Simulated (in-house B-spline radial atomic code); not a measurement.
# Removing one electron from Rn⁸⁺

Closed shell [Xe] 4f14 5d10. Computed with an all-electron radial atomic-structure program (B-spline basis): Koopmans values of Dirac-Hartree-Fock plus a diagonal self-energy, in second order or with its direct term screened (direct RPA, with the hole-particle interaction, or full time-dependent Hartree-Fock), linearised in energy; no-pair Dirac-Coulomb Hamiltonian, finite nucleus. Shifts add to the Koopmans value (the ΔSCF shift is orbital relaxation alone); the final value takes TDHF screening with Breit and QED.

Command:
```bash
python run_mb.py task.json out
```
Settings (nuclear radius in fm, box in bohr, cutoff in hartree):
```
basis_form          2
Z                   86
core_configuration  [Xe] 4f14 5d10
rms_radius          5.6915
mass_number         222
speed_of_light      137.036
box_radius          8.273
lmax                7
intervals           60
virtual_cutoff      29584.0
```

Time taken, with all properties: 3 min on 1 thread of Arm Neoverse V2 (shared host).

Energies in eV:

```tsv
subshell	Koopmans	ΔSCF shift	second order	direct RPA	hole-particle	TDHF	Breit + QED	final
5d5/2	155.05	-1.140	?	?	?	?	?	?
5d3/2	159.91	-1.264	0.055	0.353	0.188	0.198	-0.065	160.04
```

Question: What does the self-energy do to 5d5/2?

Answer: It shifts the removal energy by 0.093 eV in second order, 0.380 with direct RPA, 0.232 with the hole-particle term and 0.244 with TDHF screening (quasi-particle weight 0.979); Breit and QED add 0.002 eV. The final value is 155.29 eV, against 154 ± 2.2 eV (NIST, tabulated theory).
